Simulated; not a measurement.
`BC=C=C=S` + `BNCC=C` → `BN(B)CC=C` + `C=C=C=S`  (ligand exchange at a B–C bond)

Gas-phase electronic energies from the program, PBE0-D4/def2-TZVP geometries. CBS: MP2 limit from def2 TZ/QZ plus the TZ coupled-cluster correction, frozen cores. DFT in def2-TZVPP. Each species was taken in one conformer, which may not be the lowest.

`BC=C=C=S`:

```xyz
8

B    -1.242   -0.974    0.168
C    -0.519    0.369    0.447
C     0.684    0.617   -0.054
C     1.833    0.792   -0.562
S     3.252    1.025   -1.180
H    -0.702   -1.794   -0.509
H    -2.326   -1.177    0.627
H    -0.982    1.143    1.062
```

`BNCC=C`:

Cartesian coordinates in Å:
```
B -0.394 -0.201 -2.359
N 0.315 -0.095 -1.175
C -0.087 0.618 0.022
C -0.229 -0.294 1.198
C 0.448 -0.163 2.330
H 0.072 -0.844 -3.255
H -1.451 0.355 -2.451
H 1.199 -0.572 -1.076
H -1.043 1.101 -0.198
H 0.633 1.410 0.259
H -0.934 -1.114 1.076
H 1.162 0.644 2.469
H 0.310 -0.847 3.159
```

`BN(B)CC=C`:

```xyz
15

B    -1.182   -1.459   -0.283
N    -0.770   -0.110   -0.442
B    -0.631    0.474   -1.728
C    -0.465    0.688    0.741
C     0.961    0.603    1.178
C     1.920   -0.102    0.598
H    -1.324   -1.898    0.822
H    -1.389   -2.118   -1.256
H    -0.841   -0.197   -2.692
H    -0.318    1.627   -1.814
H    -0.713    1.736    0.542
H    -1.108    0.367    1.567
H     1.194    1.194    2.062
H     1.737   -0.705   -0.285
H     2.929   -0.100    0.991
```

`C=C=C=S`:

Cartesian coordinates in Å:
```
C -0.074 -0.981 0.594
C 0.010 0.140 -0.085
C 0.092 1.222 -0.739
S 0.192 2.558 -1.547
H 0.615 -1.806 0.422
H -0.835 -1.133 1.356
```

| level | ΔE (kcal/mol) |
| --- | --- |
| r2SCAN-D4 | -18.4 |
| ωB97M-V | -19.1 |
| CAM-B3LYP | -17.9 |
| CCSD/CBS(def2) | -18.5 |

Q: What does CCSD(T)/CBS give? (Estimate.)

A: The calculation gave: -18.7 kcal/mol. The listed levels differ from it by 0.3, -0.4, 0.8, 0.2 kcal/mol.

Largest T1 diagnostic among the species: 0.019.

Leaving LDA and LC-ωPBE aside and taking each functional with its dispersion term where it has one, the values, not all of them listed here, spread over 1.7 kcal/mol, from ωB97M-V to PBE-D4. LDA lies −2.8 kcal/mol from PBE without D4. The D4 term adds −1.8 kcal/mol with B3LYP and −1.0 kcal/mol with PBE0; it sums over pairs of atoms, weighted by their polarisabilities, and B3LYP, whose exchange is more repulsive, gets the larger term. In def2-TZVPP, CCSD(T) changes the Hartree–Fock value by −1.2 kcal/mol (the triples alone add −0.2 kcal/mol) and MP2 changes it by −1.8 kcal/mol.

B3LYP here is the variant with VWN-RPA as its local correlation; programs differ in this.

CCSD(T)/CBS has its own doubt, a few kJ/mol and more with outer-core shells, so smaller differences from it don't rank the levels.

Wall-clock times of runs on species here (6 to 15 atoms): LC-wPBE/def2-TZVPP single point (3 runs), 1.9 to 3.3 s each; PBE-D4/def2-TZVPP single point (4 runs), 2.1 to 3 s each; r2SCAN-D4/def2-TZVPP single point (4 runs), 4.4 to 6 s each; wB97M-V/def2-TZVPP single point (4 runs), 7.5 to 14 s each; PBE0-D4/def2-TZVP relaxation (4 runs), 13 to 38 s each; PBE0-D4/def2-TZVP vibrational analysis (4 runs), 55 s to 3.9 min each. They ran on 2 to 4 threads of Arm Neoverse V1 or Arm Neoverse V2 (where recorded). Some hosts were shared, so the times are rough. The program was a development build.
